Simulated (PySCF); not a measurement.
Ge(GeH3)2Me2, C2H12Ge3.
Bonds: Ge1–Ge2, Ge1–Ge6, Ge1–C10, Ge1–C14. Hydrogens: H3, H4, H5 on Ge2; H7, H8, H9 on Ge6; H11, H12, H13 on C10; H15, H16, H17 on C14.

The closed-shell ground state was solved at several levels (PySCF, density fitting, gas phase). Geometry: PBE0-D3(BJ)/def2-SVP; no solvent, vibrations or thermal averaging. Relativistic effects, spin–orbit coupling among them, are left out although an element past zinc is present.

```csv
level,basis functions,total energy (Eh),HOMO (eV),LUMO (eV),gap (eV),dipole (D)
PBE/pcSseg-1 (pcSseg-2 on Ge),283,-6313.5123,-6.35,-0.67,5.68,1.32
PBE/pcJ-1 (pcSseg-1 on Ge),297,-6312.7657,-6.44,-0.62,5.82,1.22
PBE0/def2-SVPD,250,-6312.7388,-7.37,-0.01,7.36,1.21
B3LYP/pcSseg-1 (pcSseg-2 on Ge),283,-6314.7364,-7.18,-0.12,7.06,1.29
```

Estimate the row for PBE0/pcSseg-1 (pcSseg-2 on Ge), a basis of 283 functions; the other rows only guide the guess.

Total energy -6313.6782 Eh, HOMO -7.37 eV, LUMO 0.10 eV, gap 7.47 eV, dipole 1.26 D.

Over all these levels, which gives the widest orbital gap and which the narrowest?

PBE0/pcSseg-1 (pcSseg-2 on Ge) (global hybrid, 25 % exact exchange) has the widest, 7.47 eV, and PBE/pcSseg-1 (pcSseg-2 on Ge) (GGA) the narrowest, 5.68 eV. The two share the basis. From the narrowest to the widest the HOMO moves by -1.02 eV and the LUMO by +0.77 eV.

In the pcSseg-1 (pcSseg-2 on Ge) basis, how does the gap go with the fixed share of exact exchange?

PBE (0 %) 5.68 eV; B3LYP (20 %) 7.06 eV; PBE0 (25 %) 7.47 eV. Each rise in the share widens the gap here.

How far do the dipole and the HOMO energy spread over the levels?

The dipole runs from 1.21 to 1.32 D (mean 1.26 D) and the HOMO from -7.37 to -6.35 eV.

Wall time of the runs with 17 atoms in the input: B3LYP/pcSseg-1 Ge:pcSseg-2 NMR shielding, 2.5 min; PBE/pcJ-1 Ge:pcSseg-1 indirect spin-spin coupling, 2.8 min; PBE0/pcSseg-1 Ge:pcSseg-2 NMR shielding, 3.4 min; TDDFT PBE0/def2-SVPD, 3.5 min; PBE/pcSseg-1 Ge:pcSseg-2 NMR shielding, 3.5 min. They ran on one thread of Intel Xeon at 2.5 GHz. Each time covers all that its run computed. The hosts were shared with other jobs.
